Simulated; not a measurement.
`N[SiH3]` + `[SiH3][CH2][AlH][S][SiH3]` → `[SiH3][AlH][S][SiH3]` + `NC[SiH3]`  (redistribution)

Program: an electronic-structure code. Geometries: PBE0-D4/def2-TZVP. ΔE: electronic, gas phase. CCSD(T)/CBS adds triple-zeta CCSD(T) − MP2 to the extrapolated MP2 energy (def2 sets, frozen cores). This one scheme is used for every species. Functionals use def2-TZVPP. One conformer a species, not always the lowest.

Question: Is it downhill or uphill in electronic energy at CCSD(T)/CBS, and by how much? (An estimate is asked.)

Answer: Computed: Uphill: ΔE = +146.7 kJ/mol.

Question: What do these levels give: BHLYP-D4, B2PLYP, BLYP, BHLYP, SCS-MP2/def2-QZVPP, HF/CBS(def2)? (Estimate.)

Answer: Computed: BHLYP-D4 149.3, B2PLYP 146.0, BLYP 131.5, BHLYP 146.0, SCS-MP2/def2-QZVPP 156.2, HF/CBS(def2) 150.2 kJ/mol.

Largest T1 diagnostic among the species: 0.013.

Leaving LDA and LC-ωPBE aside and taking each functional with its dispersion term where it has one, the values, not all of them listed here, spread over 27.4 kJ/mol, from revPBE-D4 to ωB97M-V. LDA lies +4.0 kJ/mol from PBE without D4. The D4 term adds +4.1 kJ/mol with B3LYP and +2.6 kJ/mol with PBE0; it sums over pairs of atoms, weighted by their polarisabilities, and B3LYP, whose exchange is more repulsive, gets the larger term.

B3LYP here is the variant with VWN-RPA as its local correlation; programs differ in this.

Wall times of runs on species here (7 to 14 atoms): revPBE-D4/def2-TZVPP single point (4 runs), 0.55 to 4.1 s each; PBE0-D4/def2-TZVP vibrational analysis (4 runs), 15 s to 5.4 min each. They ran on 2 to 4 threads of Arm Neoverse V2 (where recorded). Some hosts were shared, so the times are rough. The program was a development build.
